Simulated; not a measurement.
C3H9AlSi, SMILES `C[Si]1([AlH2])CC1`. Total charge 0; spin multiplicity 1.

| atom | x (Å) | y (Å) | z (Å) |
| --- | --- | --- | --- |
| C1 | -0.138 | -1.150 | 1.653 |
| Si2 | -0.070 | 0.091 | 0.246 |
| Al3 | -0.550 | 2.439 | 0.434 |
| C4 | 1.103 | -0.377 | -1.153 |
| C5 | -0.351 | -0.650 | -1.464 |
| H6 | 0.562 | -0.887 | 2.449 |
| H7 | -1.138 | -1.202 | 2.088 |
| H8 | 0.125 | -2.144 | 1.283 |
| H9 | -0.430 | 3.309 | -0.893 |
| H10 | -0.973 | 3.146 | 1.794 |
| H11 | 1.739 | -1.241 | -0.981 |
| H12 | 1.595 | 0.403 | -1.724 |
| H13 | -0.660 | -1.690 | -1.494 |
| H14 | -0.814 | -0.048 | -2.239 |

Task: List the harmonic frequencies (cm⁻¹, unscaled) at PBE0-D4/def2-TZVP. (Estimate.)

Result: the program gave: 85, 100, 125, 157, 183, 202, 377, 420, 549, 580, 640, 654, 702, 757, 761, 781, 825, 888, 934, 979, 1052, 1204, 1272, 1422, 1439, 1446, 1456, 1903, 1913, 3050, 3131, 3134, 3136, 3136, 3207, 3224.

Task: Is this a minimum?

Result: Yes, all 36 modes are real.

Task: Give the ideal-gas thermochemistry at 298.15 K and 1 bar (rigid rotor, harmonic oscillator; point group Cs, symmetry number 1).

Result: Zero-point energy 274.1 kJ/mol; H(298) − E = 299.5 kJ/mol; entropy 376.8 J/(mol·K), of which translation 166.3, rotation 115.3, vibration 95.2; G(298) − E = 187.1 kJ/mol. Modes under 100 cm⁻¹ are hindered rotations or soft bends, so the harmonic entropy is rough.

Task: And at 400, 500, 600, 800 and 1000 K?

Result: 
```csv
T (K),H − E (kJ/mol),S (J/mol/K),G − E (kJ/mol)
400,314.8,420.9,146.5
500,332.5,460.3,102.4
600,352.3,496.3,54.5
800,396.6,559.8,-51.2
1000,445.6,614.4,-168.8
```

Task: Rotational constants (cm⁻¹)?

Result: 0.1311, 0.07236, 0.05296.

Wall-clock times of runs on this molecule (14 atoms): PBE0-D4/def2-TZVP relaxation, 48 s; PBE0-D4/def2-TZVP vibrational analysis, 2.4 min. They ran on 4 threads of Arm Neoverse V1 (where recorded). Some hosts were shared, so the times are rough. The program was a development build.
